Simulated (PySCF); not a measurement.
Field gradients from PBE0/pcSseg-1 densities (PySCF, non-relativistic) at GFN2-xTB geometries, isolated species, one conformer each; χzz is the principal value of largest magnitude, with Q(14N) = 0.02044 b, Q(17O) = −0.0256 b. Where η is near 1, a small change in the tensor can flip the sign of χzz. GFN2-xTB bond lengths can be off by several hundredths of an ångström, more for odd bonds, and the gradients follow them. A larger basis could move these couplings by a tenth or more.

(1) These 14N couplings (χzz in MHz, η) are listed in rising order: (-5.905, 0.90); (-5.540, 0.09); (-5.189, 0.39); (-4.450, 0.11); (-4.164, 0.54). Assign them to: the cyano nitrogen of `CO[Si@@]1(C#N)[SiH2][SiH2][Si@@H]1C`; the nitrile nitrogen of `CO[Si]1(CC#N)[SiH2][SiH2][SiH2]1`; the pyridine-type nitrogen of `Cl[SiH2][SiH2]c1ccccn1`; the pyridine-type nitrogen of `[SiH3][SiH2][SiH2][SiH2]c1ccno1`; the nitrogen bridging silicon atoms of `C#C[Si@@H]1O[SiH2]N(C)[Si@H]1[SiH3]`.

(2) These 17O couplings (χzz in MHz, η) are listed in rising order: (-10.31, 0.32); (-9.443, 0.46); (-8.986, 0.42); (-5.691, 0.39). Assign them to: the silanol oxygen of `C=C[Si@](O)(C#N)[SiH]([SiH3])[SiH3]`; the silanol oxygen of `CC[Si@@H]1[Si@@H](O)[SiH2][Si@@H]1C#N`; the silyl ether oxygen of `CO[Si]1(CC#N)[SiH2][SiH2][SiH2]1`; the siloxane oxygen of `C#C[Si@@H]1O[SiH2]N(C)[Si@H]1[SiH3]`.

Results:

(1) -5.905 MHz, η 0.90: the pyridine-type nitrogen of `[SiH3][SiH2][SiH2][SiH2]c1ccno1`; -5.540 MHz, η 0.09: the cyano nitrogen of `CO[Si@@]1(C#N)[SiH2][SiH2][Si@@H]1C`; -5.189 MHz, η 0.39: the pyridine-type nitrogen of `Cl[SiH2][SiH2]c1ccccn1`; -4.450 MHz, η 0.11: the nitrile nitrogen of `CO[Si]1(CC#N)[SiH2][SiH2][SiH2]1`; -4.164 MHz, η 0.54: the nitrogen bridging silicon atoms of `C#C[Si@@H]1O[SiH2]N(C)[Si@H]1[SiH3]`.

(2) -10.31 MHz, η 0.32: the silyl ether oxygen of `CO[Si]1(CC#N)[SiH2][SiH2][SiH2]1`; -9.443 MHz, η 0.46: the silanol oxygen of `CC[Si@@H]1[Si@@H](O)[SiH2][Si@@H]1C#N`; -8.986 MHz, η 0.42: the silanol oxygen of `C=C[Si@](O)(C#N)[SiH]([SiH3])[SiH3]`; -5.691 MHz, η 0.39: the siloxane oxygen of `C#C[Si@@H]1O[SiH2]N(C)[Si@H]1[SiH3]`.

All sites together:

```tsv
nucleus	site	Vzz (au)	η	χzz (MHz)
14N	the cyano nitrogen of CO[Si@@]1(C#N)[SiH2][SiH2][Si@@H]1C	-1.153	0.09	-5.540
14N	the nitrile nitrogen of CO[Si]1(CC#N)[SiH2][SiH2][SiH2]1	-0.926	0.11	-4.450
14N	the pyridine-type nitrogen of Cl[SiH2][SiH2]c1ccccn1	-1.080	0.39	-5.189
14N	the pyridine-type nitrogen of [SiH3][SiH2][SiH2][SiH2]c1ccno1	-1.229	0.90	-5.905
14N	the nitrogen bridging silicon atoms of C#C[Si@@H]1O[SiH2]N(C)[Si@H]1[SiH3]	-0.867	0.54	-4.164
17O	the silanol oxygen of C=C[Si@](O)(C#N)[SiH]([SiH3])[SiH3]	1.494	0.42	-8.986
17O	the silanol oxygen of CC[Si@@H]1[Si@@H](O)[SiH2][Si@@H]1C#N	1.570	0.46	-9.443
17O	the silyl ether oxygen of CO[Si]1(CC#N)[SiH2][SiH2][SiH2]1	1.714	0.32	-10.31
17O	the siloxane oxygen of C#C[Si@@H]1O[SiH2]N(C)[Si@H]1[SiH3]	0.946	0.39	-5.691
```

Time and hardware: 7 timed runs behind this (PBE0/pcSseg-1 NMR shielding; inputs of 17 to 20 atoms) took 53 s to 2.1 min of wall time each (median 67 s), on one thread of Arm Neoverse N1 or Arm Neoverse V2. The hosts were shared, so the times are rough.
